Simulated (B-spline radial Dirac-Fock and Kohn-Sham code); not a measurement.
**Am⁹¹⁺: scattering cross sections and density moments**

System: the Am⁹¹⁺ ion in the configuration 1s2 2s2.

Calculated with a radial finite-basis atomic code, using Dirac-Fock orbitals of the configuration average with a finite nucleus.

```
Sum of ⟨r⟩                          : 0.1297 bohr
Sum of ⟨r²⟩                         : 0.006981 bohr²
Sum of ⟨1/r⟩                        : 329.14 per bohr
Langevin diamagnetic susceptibility : -0.00553 × 10⁻⁶ cm³/mol
Lamb shielding (α²/3)Σ⟨1/r⟩         : 5842 ppm
```

Coherent scattering is the Thomson cross section weighted by f₀², without anomalous dispersion; incoherent scattering is Klein-Nishina weighted by S. The Lamb formula is the non-relativistic shielding expression. Electron correlation is left out. A dash stands where the photon energy is too low for the approximation behind that column; near and below the binding energies the other columns are rough too.

```
hν (keV)  coherent (b)  incoherent (b)  incoherent per electron (b)
       1         10.64               –                            –
       5         10.62               –                            –
  8.0478         10.59               –                            –
      10         10.56               –                            –
 17.4793         10.38               –                            –
      20         10.30               –                            –
      50         8.810               –                            –
    1000        0.3214          0.7479                        0.187
```
